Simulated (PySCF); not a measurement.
Compound: trimethyl phosphate, C₃H₉O₄P.
Numbering: `[CH3:1][O:2][P:3](=[O:4])([O:5][CH3:6])[O:7][CH3:8]` (hydrogens: H9, H10, H11 on C1; H12, H13, H14 on C6; H15, H16, H17 on C8)

Structure used (PBE0-D3(BJ)/def2-SVP), in Å, numbered top down from 1:
```xyz
17
C3H9O4P angstrom
C      2.3114   -1.1208    0.1086
O      0.9618   -1.0298   -0.3179
P      0.0000    0.0551    0.3596
O      0.0968    0.1803    1.8297
O     -1.4314   -0.3557   -0.2248
C     -2.1540   -1.4156    0.3785
O      0.3344    1.3730   -0.4825
C     -0.1932    2.6202   -0.0624
H      2.9197   -0.3373   -0.3703
H      2.3822   -1.0209    1.2027
H      2.6863   -2.1061   -0.1967
H     -1.7725   -2.3883    0.0300
H     -3.2041   -1.3104    0.0764
H     -2.0798   -1.3650    1.4758
H     -0.1524    2.7124    1.0340
H      0.4195    3.4075   -0.5204
H     -1.2357    2.7299   -0.4003
```

Method used: TDDFT CAM-B3LYP/def2-SVPD, vertical, gas phase, core orbitals frozen in the response in PySCF.

Transition dipole moments from the ground state, in atomic units and in the frame of the coordinates above (overall signs are arbitrary), for the states with f of 0.002 or more among the lowest 5:

```
state  E (eV)     μx      μy      μz
   S1   8.105  0.440   0.112  -0.039
   S2   8.120  0.114  -0.445   0.029
   S4   8.860  0.144  -0.083   0.006
   S5   8.864  0.082   0.140  -0.023
```

(1) What oscillator strength does each state have?

(2) Which bond between heavy atoms lies closest to the direction of the S2 transition dipole?

(3) What angle do the transition dipoles of S1 and S2 make?

Results:

(1) f = (2/3) ΔE |μ|² with ΔE in hartree (27.2114 eV).

```json
{"state": "S1", "|μ|² (au)": "0.208", "|μ| (D)": "1.16", "f": "0.041"}
{"state": "S2", "|μ|² (au)": "0.212", "|μ| (D)": "1.17", "f": "0.042"}
{"state": "S4", "|μ|² (au)": "0.028", "|μ| (D)": "0.42", "f": "0.006"}
{"state": "S5", "|μ|² (au)": "0.027", "|μ| (D)": "0.42", "f": "0.006"}
```

(2) O7–C8, at 22° from it; next O2–P3 and P3–O7 at 39°.

(3) |cos θ| = |μa·μb| / (|μa| |μb|) = 0.00, so θ ≈ 90° (taken between 0 and 90°, since the signs are arbitrary).

S4/S5 coincide within about 0.01 eV; within a degenerate level the directions of the single components are arbitrary.

One conformer stands for the species.

The TDDFT CAM-B3LYP/def2-SVPD run behind this (17 atoms in its input) needed 1.8 min of wall time on one thread (processor not recorded).
